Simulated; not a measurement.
All-electron atom: Tc3+ in [Ar] 3d10 4s1.75 4p6 4d4 4f0.25 (fractional occupations, a model configuration). Method: Dirac Kohn-Sham, PBE, spin-unpolarised, spherical densities, point nucleus; open shells fill j = l - 1/2 first; computed with a radial shooting solver on a logarithmic mesh with Libxc functionals.

Normalised radial functions P(r) = r R(r) (large component), r in bohr:

| r | 3d5/2 | 4p3/2 | 5s1/2 |
|---|---|---|---|
| 0.002449 | 0.0000 | 0.0022 | 0.0330 |
| 0.002851 | 0.0000 | 0.0030 | 0.0375 |
| 0.003292 | 0.0001 | 0.0039 | 0.0421 |
| 0.003833 | 0.0001 | 0.0052 | 0.0474 |
| 0.004426 | 0.0002 | 0.0068 | 0.0529 |
| 0.005153 | 0.0002 | 0.0091 | 0.0590 |
| 0.005951 | 0.0004 | 0.0119 | 0.0651 |
| 0.006928 | 0.0006 | 0.0157 | 0.0717 |
| 0.008066 | 0.0009 | 0.0207 | 0.0783 |
| 0.009315 | 0.0014 | 0.0267 | 0.0843 |
| 0.01084 | 0.0021 | 0.0349 | 0.0900 |
| 0.01252 | 0.0032 | 0.0447 | 0.0944 |
| 0.01458 | 0.0048 | 0.0578 | 0.0974 |
| 0.01697 | 0.0074 | 0.0740 | 0.0979 |
| 0.0196 | 0.0109 | 0.0929 | 0.0955 |
| 0.02282 | 0.0164 | 0.1169 | 0.0889 |
| 0.02635 | 0.0241 | 0.1437 | 0.0782 |
| 0.03068 | 0.0357 | 0.1763 | 0.0612 |
| 0.03572 | 0.0526 | 0.2128 | 0.0381 |
| 0.04125 | 0.0752 | 0.2496 | 0.0105 |
| 0.04802 | 0.1083 | 0.2886 | -0.0238 |
| 0.05546 | 0.1513 | 0.3224 | -0.0595 |
| 0.06456 | 0.2122 | 0.3499 | -0.0975 |
| 0.07456 | 0.2879 | 0.3623 | -0.1298 |
| 0.0868 | 0.3899 | 0.3538 | -0.1543 |
| 0.101 | 0.5170 | 0.3156 | -0.1626 |
| 0.1167 | 0.6605 | 0.2465 | -0.1502 |
| 0.1359 | 0.8334 | 0.1365 | -0.1121 |
| 0.1569 | 1.0105 | 0.0005 | -0.0524 |
| 0.1827 | 1.1992 | -0.1651 | 0.0296 |
| 0.2126 | 1.3723 | -0.3327 | 0.1189 |
| 0.2456 | 1.5028 | -0.4672 | 0.1936 |
| 0.2859 | 1.5844 | -0.5520 | 0.2417 |
| 0.3302 | 1.5929 | -0.5518 | 0.2413 |
| 0.3844 | 1.5213 | -0.4489 | 0.1825 |
| 0.4439 | 1.3808 | -0.2542 | 0.0744 |
| 0.5168 | 1.1718 | 0.0324 | -0.0763 |
| 0.6016 | 0.9271 | 0.3597 | -0.2310 |
| 0.6948 | 0.6915 | 0.6569 | -0.3439 |
| 0.8088 | 0.4670 | 0.9040 | -0.3908 |
| 0.9341 | 0.2949 | 1.0367 | -0.3446 |
| 1.087 | 0.1632 | 1.0516 | -0.1980 |
| 1.266 | 0.0798 | 0.9500 | 0.0249 |
| 1.462 | 0.0356 | 0.7804 | 0.2655 |
| 1.702 | 0.0130 | 0.5707 | 0.4990 |
| 1.966 | 0.0042 | 0.3824 | 0.6581 |
| 2.288 | 0.0011 | 0.2227 | 0.7316 |
| 2.664 | 0.0002 | 0.1136 | 0.7028 |
| 3.077 | 0.0000 | 0.0522 | 0.5987 |
| 3.582 | 0.0000 | 0.0194 | 0.4437 |
| 4.137 | 0.0000 | 0.0063 | 0.2927 |
| 4.816 | 0.0000 | 0.0016 | 0.1620 |
| 5.561 | 0.0000 | 0.0003 | 0.0788 |
| 6.474 | 0.0000 | 0.0000 | 0.0304 |
| 7.537 | 0.0000 | 0.0000 | 0.0094 |
| 8.705 | 0.0000 | 0.0000 | 0.0024 |
| 10.13 | 0.0000 | 0.0000 | 0.0004 |
| 11.7 | 0.0000 | 0.0000 | 0.0001 |
| 13.62 | 0.0000 | 0.0000 | 0.0000 |

3d5/2: eigenvalue -282.01 eV, 0 radial nodes, <r> = 0.400 bohr, 90 % of the charge inside 0.638 bohr. 4p3/2: eigenvalue -76.586 eV, 2 radial nodes at r = 0.157, 0.509 bohr, <r> = 1.16 bohr, 90 % of the charge inside 1.71 bohr. 5s1/2 (empty): eigenvalue -28.747 eV, 4 radial nodes at r = 0.0433, 0.173, 0.480, 1.25 bohr, <r> = 2.59 bohr, 90 % of the charge inside 3.71 bohr.

The calculation behind this took 0.13 s of wall time on one thread (processor not recorded).
